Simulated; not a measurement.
Pa III, configuration [Rn] 5f2 6d1. All-electron calculation, Dirac Kohn-Sham, PBE, spin-unpolarised, spherical densities, finite nucleus; open shells fill j = l - 1/2 first; Fermi nuclear charge, rms radius 5.6995 fm. Program: a radial shooting solver on a logarithmic mesh with Libxc functionals.

Normalised radial functions P(r) = r R(r) (large component), r in bohr:

r,5d3/2,6p3/2
0.000751,0.0000,0.0007
0.001018,0.0001,0.0012
0.001391,0.0001,0.0021
0.0019,0.0003,0.0036
0.002575,0.0005,0.0063
0.003517,0.0011,0.0108
0.004805,0.0022,0.0183
0.006564,0.0047,0.0303
0.008897,0.0096,0.0480
0.01215,0.0199,0.0737
0.0166,0.0406,0.1061
0.0225,0.0786,0.1379
0.03074,0.1466,0.1552
0.042,0.2513,0.1308
0.05692,0.3770,0.0437
0.07776,0.4723,-0.0987
0.1062,0.4170,-0.2082
0.1451,0.1028,-0.1492
0.1967,-0.3788,0.0942
0.2687,-0.6814,0.2980
0.3671,-0.3757,0.1395
0.4975,0.4279,-0.2773
0.6797,1.1281,-0.4381
0.9286,1.1620,-0.0130
1.258,0.7118,0.5972
1.719,0.2639,0.8581
2.349,0.0561,0.6460
3.209,0.0060,0.2914
4.349,0.0003,0.0790
5.941,0.0000,0.0104
8.117,0.0000,0.0005

5d3/2: eigenvalue -109.52 eV, 2 radial nodes at r = 0.156, 0.428 bohr, <r> = 0.892 bohr, 90 % of the charge inside 1.30 bohr. 6p3/2: eigenvalue -32.904 eV, 4 radial nodes at r = 0.0631, 0.177, 0.409, 0.935 bohr, <r> = 1.92 bohr, 90 % of the charge inside 2.76 bohr.

Cost: the run behind this needed 0.18 s of wall time on one thread (processor not recorded).
